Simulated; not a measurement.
Values are calculated unless marked as measured or tabulated.
All-electron atom: Ru III in [Ar] 3d10 4s1 4p6 4d6 4f1 (not the ground configuration).

Level of theory: scalar-relativistic Kohn-Sham, SCAN, spin-unpolarised, spherical densities, finite nucleus; meta-GGA in the generalised Kohn-Sham scheme; Fermi nuclear charge, rms radius 4.4809 fm (a radial shooting solver on a logarithmic mesh with Libxc functionals).

Energy parts (hartree):
part                        energy
total                  -4527.06771
kinetic                 4681.45208
electron-nucleus      -10871.91524
Hartree                 1796.32229
exchange-correlation    -132.92683

Orbitals (lengths in bohr, moments of r in powers of bohr; <r^-3> diverges for s and p1/2):
1s: occ. 2; eigenvalue (hartree) -809.1558; <1/r> 45.87; <r^4> 5.920e-06
2s: occ. 2; eigenvalue (hartree) -117.9358; <1/r> 10.39; <r^4> 0.001075
2p: occ. 6; eigenvalue (hartree) -105.6365; <1/r> 10.06; <r^-3> 3001; <r^4> 0.0007723
3s: occ. 2; eigenvalue (hartree) -22.01066; <1/r> 3.607; <r^4> 0.05242
3p: occ. 6; eigenvalue (hartree) -17.92752; <1/r> 3.429; <r^-3> 516.9; <r^4> 0.05723
3d: occ. 10; eigenvalue (hartree) -11.39182; <1/r> 3.196; <r^-3> 69.39; <r^4> 0.05919
4s: occ. 1; eigenvalue (hartree) -4.03463; <1/r> 1.353; <r^4> 1.968
4p: occ. 6; eigenvalue (hartree) -2.88062; <1/r> 1.220; <r^-3> 81.13; <r^4> 2.969
4d: occ. 6; eigenvalue (hartree) -1.21492; <1/r> 0.9346; <r^-3> 7.074; <r^4> 9.812
4f: occ. 1; eigenvalue (hartree) -0.22606; <1/r> 0.2200; <r^-3> 0.02704; <r^4> 1757

The highest occupied level is 4f at -6.151 eV. The density falls to 0.001 e/bohr^3 at r = 4.01 bohr. The electron density at the nucleus is 1.122e+05 e/bohr^3 (large components only).

Timing: the run behind this took 0.14 s (wall time) on one thread (processor not recorded).
